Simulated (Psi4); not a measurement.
C$_{3}$H$_{12}$AlN, charge +1, doublet, geometry from GFN2-xTB (such geometries of metal compounds can be far from the true shape) (a state made from the parent by changing its charge; the spin is typed, not shown lowest); CISD/STO-3G (Psi4).

Psi4 was given this input:
```
memory 2 GB

molecule mol {
1 2
  Al    0.712480    1.090169    0.916447
  H     2.259694    0.825679    0.692636
  H     0.184205    2.474168    0.331014
  H     0.201268    0.753315    2.379016
  C     0.260725    0.005916   -1.576641
  N    -0.164116   -0.306283   -0.213466
  C    -1.595996   -0.059358   -0.055509
  C     0.192719   -1.671939    0.163492
  H    -0.301767   -0.568991   -2.316603
  H     1.324605   -0.210970   -1.693265
  H     0.100699    1.073034   -1.772696
  H    -1.909524   -0.324667    0.956317
  H    -2.186610   -0.635253   -0.772432
  H    -1.801596    1.006158   -0.214228
  H    -0.304546   -2.406199   -0.474987
  H     1.272659   -1.807027    0.077681
  H    -0.097205   -1.855185    1.199950
}

set basis sto-3g
set reference uhf

energy('cisd')
print_variables()
```

What the program printed (banner, timings and long lists left out):

```
Traceback (most recent call last):
  File "psi4", line 375, in <module>
  File "<string>", line 38, in <module>
  File "site-packages/psi4/driver/driver.py", line 461, in energy
  File "site-packages/psi4/driver/task_planner.py", line 255, in task_planner
  File "site-packages/psi4/driver/driver_util.py", line 222, in negotiate_derivative_type
  File "site-packages/psi4/driver/driver_util.py", line 355, in highest_analytic_derivative_available

psi4.driver.p4util.exceptions.MissingMethodError: Method=cisd is not available for any derivative level under conditions CI_TYPE=CONV, REFERENCE=UHF, FREEZE_CORE=FALSE, QC_MODULE=(auto). See https://psicode.org/psi4manual/master/introduction.html#ss-cisd. Or did you mean? ccd ccsd cisdt cisdtq qcisd lccsd ci2 ci3 ci4 ci5 ci6 ci7 ci8 ci9 ci10 ci11 ci12 ci13 ci14 ci15 ci16 ci17 ci18 ci19 ci20 ci21 ci22 ci23 ci24 ci25 ci26 ci27 ci28 ci29 ci30 ci31 ci32 ci33 ci34 ci35 ci36 ci37 ci38 ci39 ci40 ci41 ci42 ci43 ci44 ci45 ci46 ci47 ci48 ci49 ci50 ci51 ci52 ci53 ci54 ci55 ci56 ci57 ci58 ci59 ci60 ci61 ci62 ci63 ci64 ci65 ci66 ci67 ci68 ci69 ci70 ci71 ci72 ci73 ci74 ci75 ci76 ci77 ci78 ci79 ci80 ci81 ci82 ci83 ci84 ci85 ci86 ci87 ci88 ci89 ci90 ci91 ci92 ci93 ci94 ci95 ci96 ci97 ci98

Printing out the relevant lines from the Psithon --> Python processed input file:
      H    -0.097205   -1.855185    1.199950
    ""","mol")
    core.IO.set_default_namespace("mol")
    core.set_global_option("BASIS", "sto-3g")
    core.set_global_option("REFERENCE", "uhf")
--> energy('cisd')
    print_variables()

!----------------------------------------------------------------------------------!
!                                                                                  !
!  Method=cisd is not available for any derivative level under conditions          !
!     CI_TYPE=CONV, REFERENCE=UHF, FREEZE_CORE=FALSE, QC_MODULE=(auto). See        !
!     https://psicode.org/psi4manual/master/introduction.html#ss-cisd. Or did you  !
!     mean? ccd ccsd cisdt cisdtq qcisd lccsd ci2 ci3 ci4 ci5 ci6 ci7 ci8 ci9 ci10 !
!     ci11 ci12 ci13 ci14 ci15 ci16 ci17 ci18 ci19 ci20 ci21 ci22 ci23 ci24 ci25   !
!     ci26 ci27 ci28 ci29 ci30 ci31 ci32 ci33 ci34 ci35 ci36 ci37 ci38 ci39 ci40   !
!     ci41 ci42 ci43 ci44 ci45 ci46 ci47 ci48 ci49 ci50 ci51 ci52 ci53 ci54 ci55   !
!     ci56 ci57 ci58 ci59 ci60 ci61 ci62 ci63 ci64 ci65 ci66 ci67 ci68 ci69 ci70   !
!     ci71 ci72 ci73 ci74 ci75 ci76 ci77 ci78 ci79 ci80 ci81 ci82 ci83 ci84 ci85   !
!     ci86 ci87 ci88 ci89 ci90 ci91 ci92 ci93 ci94 ci95 ci96 ci97 ci98             !
!                                                                                  !
!----------------------------------------------------------------------------------!
```

The input was rejected before any calculation.
